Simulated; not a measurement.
Stretching the S1–S2 bond in H2S2 (SMILES SS) (multiplicity 1 held, fragments rigid). Energies count from the point at 2.072 Å.
Geometry at that point (charge 0, multiplicity 1):
```tsv
atom	x (Å)	y (Å)	z (Å)
S	-0.9122	0.0538	0.4912
S	0.9122	0.0567	-0.4909
H	-1.5359	-0.8839	-0.2489
H	1.5365	-0.8841	0.2447
```

Restricted levels (R-, RO-) in cc, def2 and unpolarised 6-31G sets keep to the state of the molecule at rest. U- levels take the lowest unrestricted solution at each point, which mixes spins at long bonds. Active spaces are followed from a long bond inwards. Of the coupled-cluster curves, these end over 12 kcal/mol above U-CCSD(T), on another limit or by the restricted method's failure: R-CCSD/cc-pV(D+d)Z. Levels need not reach the same state.

Correlated levels freeze the cores.

Codes used: the program with Gaussian orbitals.

Energies in kcal/mol.

| R (Å) | U-SCS-MP2/cc-pV(D+d)Z | R-CCSD/cc-pV(D+d)Z | U-CCSD(T)/cc-pV(D+d)Z | R-CCSDT(Q)/cc-pV(D+d)Z | FIC-MRCISD+Q on CASSCF(6,4)/cc-pV(D+d)Z |
|---|---|---|---|---|---|
| 1.658 | 71.5 | 72.2 | 72.4 | 72.6 | 72.9 |
| 1.865 | 12.6 | 12.9 | 13.2 | 13.2 | 13.5 |
| 2.072 | 0.0 | 0.0 | 0.0 | 0.0 | 0.0 |
| 2.279 | 5.9 | 5.6 | 5.1 | 4.9 | 4.8 |
| 2.486 | 27.2 | 17.4 | 16.8 | 15.7 | 15.5 |
| 2.797 | 46.4 | 36.1 | 36.2 | 31.8 | 31.4 |
| 3.108 | 52.0 | 50.8 | 48.2 | 43.1 | 42.5 |
| 3.626 | 54.9 | 65.3 | 53.6 | 51.6 | 51.0 |
| 4.144 | 55.7 | 71.5 | 54.6 | 53.8 | 53.4 |
| 4.765 | 56.1 | 74.4 | 55.0 | 54.4 | 54.1 |
| 5.594 | 56.2 | 75.7 | 55.1 | 54.6 | 54.3 |
| 6.630 | 56.3 | 76.1 | 55.2 | 54.7 | 54.3 |

Doubts at one or more of the structures used: a spin-contaminated determinant (U-SCS-MP2/cc-pV(D+d)Z, U-CCSD(T)/cc-pV(D+d)Z); a restricted determinant that unrestricted orbitals would lower (R-CCSD/cc-pV(D+d)Z, R-CCSDT(Q)/cc-pV(D+d)Z); other coupled-cluster roots lie near (R-CCSD/cc-pV(D+d)Z, R-CCSDT(Q)/cc-pV(D+d)Z); T1 above 0.05 (U-CCSD(T)/cc-pV(D+d)Z, R-CCSDT(Q)/cc-pV(D+d)Z); active orbitals that take no part (FIC-MRCISD+Q on CASSCF(6,4)/cc-pV(D+d)Z).
